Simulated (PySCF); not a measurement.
Results of a calculation; reference values are marked as such.
## GeH3

The system: GeH3, a small molecule (built as: Ge site whose three back bonds go to H, H, H); neutral, doublet. The structure was relaxed in the gas phase by PBE0-D3(BJ)/def2-SVP. No frequency run checks that it is a minimum.

SMILES: [GeH3]

Coordinates in Å:
```
Ge1     0.004   -0.010    0.351
H2     -0.173    1.449   -0.114
H3     -1.164   -0.891   -0.135
H4      1.360   -0.579   -0.112
```

EPR values by unrestricted B3LYP, def2-TZVP-core on Ge, pcH-1 on H (-core: s and p functions uncontracted, three tight s functions added).

(1) Predict g and the largest hyperfine couplings. Where does the spin sit?

(2) How do the isotropic couplings move with BHandHLYP?

Answers

(1) g = 2.0020, 2.0187, 2.0187. The spin sits on Ge1 (92 %, bonded to 3 H) by Mulliken populations.
```
atom  isotope  isotropic (MHz)  dipolar, principal values (MHz)
 Ge1     73Ge           -201.9                -69.6, 34.8, 34.8
  H4       1H             56.8                   -8.6, 2.2, 6.5
  H3       1H             56.7                   -8.6, 2.2, 6.5
  H2       1H             56.5                   -8.6, 2.2, 6.5
```

(2) Ge1 -201.9 to -218.6 MHz, H4 56.8 to 54.7 MHz, H3 56.7 to 54.6 MHz, H2 56.5 to 54.4 MHz.

Hyperfine couplings lack scalar relativity, which matters from Cu on.

Cost: of two timed runs behind this (inputs of 4 atoms), the shorter needed 47 s of wall time and the longer 53 s, on one thread of Arm Neoverse N1. The hosts were shared, so the times are rough.
